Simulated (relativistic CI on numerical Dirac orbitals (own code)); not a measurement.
Computed by Dirac-Coulomb-Breit CI, orbitals from a KLI potential per configuration, model QED (radiative potential, 1s self-energy scaled to tabulated hydrogen-like ionisation energies), unscaled Slater integrals (own radial code, finite nucleus).

The strongest absorption lines from the ground level of an ion, among the configurations computed and to levels below about 754 eV (vacuum wavelength in nm, gf): 1.6487 (0.28), 1.6542 (0.22), 1.6631 (0.098), 1.6639 (0.13), 1.6648 (0.052), 1.6714 (0.054), 1.6768 (0.079), 2.7628 (2.7).

Task: Which ion is it?
A. Lr44+
B. Lr42+
C. Es40+
D. Bh48+

Result: A. Lr44+ has 59 electrons and the ground level 4s2.4p6.4d10.4f13 2F°_7/2; the strongest line goes to 4s2.4p6.4d9.4f14 2D_5/2. The pattern of lines fixes the number of electrons, and along that sequence the line energies rise steadily with the charge (about as its square where n changes within one kind of shell, about linearly where n is kept but much faster in heavy ions where fine structure, which grows about as Z⁴, sets the gap, and irregularly where shells cross), which fixes Z. Configurations outside the model, such as inner-shell arrays, can give stronger lines. At this charge energies of transitions that change n are usually good to better than 1 %, and those within a shell (Δn = 0) to a few per cent.

LS names give the leading component of a level, which can be under half, so a name can repeat, a term be missing and a line seem to break the LS rules.

Cost: the run behind this needed 1.5 s (wall time) on one thread (processor not recorded).
